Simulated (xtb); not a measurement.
xtb input (GFN1-xTB):

```bash
xtb mol.xyz --gfn 1 --sp --chrg 1 --uhf 1
```
mol.xyz:
```
3

Te     0.01008701    -0.00336751     0.56904824
Cl     1.11314988     1.34634042    -0.88237747
Cl    -1.14400425    -1.33603980    -0.85824068
```

Output:

```
           -------------------------------------------------
          |                Calculation Setup                |
           -------------------------------------------------

           -------------------------------------------------
          |                 G F N 1 - x T B                 |
           -------------------------------------------------

        Reference                      10.1021/acs.jctc.7b00118
      * Hamiltonian:
        H0-scaling (s, p, d)           1.850000    2.250000    2.000000
        zeta-weighting                 0.000000
      * Dispersion:
        s8                             2.400000
        a1                             0.630000
        a2                             5.000000
        s9                             0.000000
      * Repulsion:
        kExp                           1.500000
        rExp                           1.000000
      * Coulomb:
        alpha                          2.000000
        third order                    atomic
        anisotropic                    false
      * Halogen bond correction:
        rad-scale                      1.300000
        damping                        0.440000

          ...................................................
          :                      SETUP                      :
          :.................................................:
          :  # basis functions                  30          :
          :  # atomic orbitals                  27          :
          :  # shells                            9          :
          :  # electrons                        19          :
          :  # halogen bonds                     0          :
          :  max. iterations                   250          :
          :  Hamiltonian                  GFN1-xTB          :
          :  restarted?                      false          :
          :  GBSA solvation                  false          :
          :  PC potential                    false          :
          :  electronic temp.          300.0000000     K    :
          :  accuracy                    1.0000000          :
          :  -> integral cutoff          0.2500000E+02      :
          :  -> integral neglect         0.1000000E-07      :
          :  -> SCF convergence          0.1000000E-05 Eh   :
          :  -> wf. convergence          0.2000000E-04 e    :
          :  Broyden damping             0.4000000          :
          :  net charge                          1          :
          :  unpaired electrons                  1          :
          ...................................................

 iter      E             dE          RMSdq      gap      omega  full diag
   1    -11.5434544 -0.115435E+02  0.802E+00    2.77       0.0  T
   2    -11.4323418  0.111113E+00  0.114E+01    2.48       1.0  T
   3    -11.7707099 -0.338368E+00  0.408E+00    3.02       1.0  T
   4    -11.7720488 -0.133889E-02  0.294E+00    3.04       1.0  T
   5    -11.8013845 -0.293357E-01  0.359E-01    3.07       1.0  T
   6    -11.8017385 -0.353980E-03  0.110E-01    3.07       1.0  T
   7    -11.8017701 -0.316109E-04  0.350E-02    3.07       1.6  T
   8    -11.8017737 -0.357362E-05  0.738E-04    3.07      78.2  T
   9    -11.8017737 -0.139765E-08  0.255E-04    3.07     226.4  T
  10    -11.8017737 -0.191237E-09  0.273E-05    3.07    2116.5  T
  11    -11.8017737 -0.216005E-11  0.180E-06    3.07   32018.4  T

   *** convergence criteria satisfied after 11 iterations ***

         #    Occupation            Energy/Eh            Energy/eV
      -------------------------------------------------------------
         1        2.0000           -1.4250552             -38.7777
       ...           ...                  ...                  ...
         4        2.0000           -0.7635011             -20.7759
         5        2.0000           -0.7457358             -20.2925
         6        2.0000           -0.7274945             -19.7961
         7        2.0000           -0.6921696             -18.8349
         8        2.0000           -0.6893621             -18.7585
         9        2.0000           -0.6855892             -18.6558
        10        1.0000           -0.6321684             -17.2022 (HOMO)
        11                         -0.5194770             -14.1357 (LUMO)
        12                         -0.5169623             -14.0673
        13                         -0.3001907              -8.1686
        14                         -0.2984732              -8.1219
        15                         -0.2981730              -8.1137
       ...                                ...                  ...
        27                          0.3388698               9.2211
      -------------------------------------------------------------
                  HL-Gap            0.1126914 Eh            3.0665 eV
             Fermi-level           -0.6173460 Eh          -16.7988 eV

 SCC (total)                   0 d,  0 h,  0 min,  0.006 sec
 SCC setup                      ...        0 min,  0.000 sec (  1.561%)
 Dispersion                     ...        0 min,  0.000 sec (  1.113%)
 classical contributions        ...        0 min,  0.000 sec (  0.452%)
 integral evaluation            ...        0 min,  0.001 sec ( 26.519%)
 iterations                     ...        0 min,  0.002 sec ( 39.244%)
 molecular gradient             ...        0 min,  0.002 sec ( 28.081%)
 printout                       ...        0 min,  0.000 sec (  2.699%)

         :::::::::::::::::::::::::::::::::::::::::::::::::::::
         ::                     SUMMARY                     ::
         :::::::::::::::::::::::::::::::::::::::::::::::::::::
         :: total energy             -11.790844315737 Eh    ::
         :: gradient norm              0.005457987072 Eh/a0 ::
         :: HOMO-LUMO gap              3.066488567045 eV    ::
         ::.................................................::
         :: SCC energy               -11.801773710412 Eh    ::
         :: -> electrostatic           0.132114271194 Eh    ::
         :: repulsion energy           0.012177740755 Eh    ::
         :: dispersion energy         -0.001248346081 Eh    ::
         :: halogen bond corr.         0.000000000000 Eh    ::
         :: add. restraining           0.000000000000 Eh    ::
         :: total charge               1.000000000000 e     ::
         :::::::::::::::::::::::::::::::::::::::::::::::::::::

           -------------------------------------------------
          |                Property Printout                |
           -------------------------------------------------

    * Orbital Energies and Occupations

         #    Occupation            Energy/Eh            Energy/eV
      -------------------------------------------------------------
         1        2.0000           -1.4250552             -38.7777
         2        2.0000           -1.1623959             -31.6304
         3        2.0000           -1.1538677             -31.3983
         4        2.0000           -0.7635011             -20.7759
         5        2.0000           -0.7457358             -20.2925
         6        2.0000           -0.7274945             -19.7961
         7        2.0000           -0.6921696             -18.8349
         8        2.0000           -0.6893621             -18.7585
         9        2.0000           -0.6855892             -18.6558
        10        1.0000           -0.6321684             -17.2022 (HOMO)
        11                         -0.5194770             -14.1357 (LUMO)
        12                         -0.5169623             -14.0673
        13                         -0.3001907              -8.1686
        14                         -0.2984732              -8.1219
        15                         -0.2981730              -8.1137
Note: The following floating-point exceptions are signalling: IEEE_UNDERFLOW_FLAG IEEE_DENORMAL
normal termination of xtb
        16                         -0.2968850              -8.0787
        17                         -0.2964322              -8.0663
        18                         -0.2947668              -8.0210
        19                         -0.2934484              -7.9851
        20                         -0.2874791              -7.8227
        21                         -0.2593617              -7.0576
       ...                                ...                  ...
        27                          0.3388698               9.2211
      -------------------------------------------------------------
                  HL-Gap            0.1126914 Eh            3.0665 eV
             Fermi-level           -0.6173460 Eh          -16.7988 eV

  Mulliken/CM5 charges         n(s)   n(p)   n(d)
     1Te    0.41972  0.46165   1.999  3.317  0.265
     2Cl    0.29014  0.26918   1.948  4.765 -0.003
     3Cl    0.29014  0.26918   1.948  4.765 -0.003

Wiberg/Mayer (AO) data.
largest (>0.10) Wiberg bond orders for each atom

 ---------------------------------------------------------------------------
     #   Z sym  total        # sym  WBO       # sym  WBO       # sym  WBO
 ---------------------------------------------------------------------------
     1  52 Te   2.979 --     3 Cl   1.490     2 Cl   1.490
     2  17 Cl   1.669 --     1 Te   1.490     3 Cl   0.180
     3  17 Cl   1.669 --     1 Te   1.490     2 Cl   0.180
 ---------------------------------------------------------------------------

Topologies differ in total number of bonds
Writing topology from bond orders to xtbtopo.mol

 dipole moment from electron density (au)
     X       Y       Z
   0.0018  -0.0006   0.1019  total (Debye):    0.259

           -------------------------------------------------
          | TOTAL ENERGY              -11.790844315737 Eh   |
          | GRADIENT NORM               0.005457987072 Eh/α |
          | HOMO-LUMO GAP               3.066488567045 eV   |
           -------------------------------------------------

------------------------------------------------------------------------
------------------------------------------------------------------------
 total:
 SCF:
```
